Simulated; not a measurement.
Values are calculated unless marked as measured or tabulated.
Es, configuration [Rn] 5f11 7s2. Code: a radial shooting solver on a logarithmic mesh with Libxc functionals. Model: Dirac Kohn-Sham, LDA (Slater exchange, Perdew-Wang correlation), spin-unpolarised, spherical densities, finite nucleus; open shells fill j = l - 1/2 first; Fermi nuclear charge, rms radius 5.85 fm (estimated from 0.836 A^(1/3) + 0.57 fm).

Unscreened Slater integrals over Kohn-Sham orbitals (hartree). Large and small components are both included. Empty in this configuration: 7p1/2.

\begin{tabular}{lr}
integral & value \\ \hline
F0(5f7/2,5f7/2) & 0.77324 \\
F2(5f7/2,5f7/2) & 0.37398 \\
F4(5f7/2,5f7/2) & 0.24166 \\
F6(5f7/2,5f7/2) & 0.17663 \\
F0(5f7/2,7s1/2) & 0.29982 \\
G3(5f7/2,7s1/2) & 0.016613 \\
F0(5f7/2,5f5/2) & 0.78901 \\
F2(5f7/2,5f5/2) & 0.38270 \\
F4(5f7/2,5f5/2) & 0.24765 \\
G2(5f7/2,5f5/2) & 0.38206 \\
G4(5f7/2,5f5/2) & 0.24732 \\
G6(5f7/2,5f5/2) & 0.18091 \\
F0(5f7/2,6p3/2) & 0.59591 \\
F2(5f7/2,6p3/2) & 0.25221 \\
G2(5f7/2,6p3/2) & 0.16364 \\
G4(5f7/2,6p3/2) & 0.11944 \\
F0(5f7/2,7p1/2) & 0.22363 \\
G4(5f7/2,7p1/2) & 0.0068331 \\
F0(7s1/2,7s1/2) & 0.23472 \\
F0(7s1/2,5f5/2) & 0.30086 \\
G3(7s1/2,5f5/2) & 0.014869 \\
F0(7s1/2,6p3/2) & 0.29092 \\
G1(7s1/2,6p3/2) & 0.035047 \\
F0(7s1/2,7p1/2) & 0.19467 \\
G1(7s1/2,7p1/2) & 0.11771 \\
F0(5f5/2,5f5/2) & 0.80555 \\
F2(5f5/2,5f5/2) & 0.39229 \\
F4(5f5/2,5f5/2) & 0.25431 \\
F0(5f5/2,6p3/2) & 0.60294 \\
F2(5f5/2,6p3/2) & 0.25028 \\
G2(5f5/2,6p3/2) & 0.15594 \\
G4(5f5/2,6p3/2) & 0.11487 \\
F0(5f5/2,7p1/2) & 0.22409 \\
G2(5f5/2,7p1/2) & 0.0071520 \\
F0(6p3/2,6p3/2) & 0.52350 \\
F2(6p3/2,6p3/2) & 0.28362 \\
F0(6p3/2,7p1/2) & 0.21955 \\
G2(6p3/2,7p1/2) & 0.010573 \\
F0(7p1/2,7p1/2) & 0.17111 \\
\end{tabular}

The calculation behind this took 0.21 s of wall time on one thread of AMD EPYC 7R43. The host was shared with other jobs.
